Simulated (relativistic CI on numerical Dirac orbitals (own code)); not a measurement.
Md4+: 5d photoemission

Computed with this model: Dirac-Coulomb-Breit CI, KLI orbitals optimised for each configuration, model QED (radiative potential, 1s self-energy scaled to tabulated hydrogen-like ionisation energies), valence Slater integrals scaled by 0.7, multiplet model of photoemission in the sudden approximation; configurations [Rn] 5f11 → [Xe] 4f14 5d9 5f11 6s2 6p6; 80 K; Lorentzian 1.12 eV and Gaussian 0.6 eV FWHM. Energies are those of the free ion, without screening or charge transfer. The energies are binding energies and can lie tens of eV above those of solids. S is read from ⟨S²⟩ = S(S + 1).

Field parameters in Wybourne normalisation; cubic f-shell fields have B⁴₄ = √(5/14) B⁴₀ and B⁶₄ = −√(7/2) B⁶₀. The field is a parameter set, without covalency.

free ion: ground-state S = 1.40, centroid 207.00 eV. Peaks (eV, height): 196.0 (100), 198.0 (44), 201.8 (46), 205.8 (48), 208.2 (30), 218.0 (83), 220.8 (49), 223.0 (52).

Oh, B40 = -8460, B60 = -2460 cm⁻¹: ground-state S = 1.40, centroid 207.01 eV. Peaks (eV, height): 195.4 (100), 196.2 (96), 198.2 (43), 202.0 (44), 206.0 (47), 208.2 (29), 218.2 (81), 221.0 (48), 223.0 (48).

Strongest unbroadened transitions for Oh, B40 = -8460, B60 = -2460 cm⁻¹:

```tsv
Energy (eV)	Relative strength
195.16	100.0
195.17	45.7
195.25	57.3
196.25	84.1
196.30	22.4
196.32	11.4
196.57	14.3
198.23	13.9
202.13	11.9
217.94	25.4
218.01	47.9
218.14	21.4
218.41	13.8
218.43	16.6
220.90	12.8
220.92	14.6
220.94	17.7
223.06	78.0
```
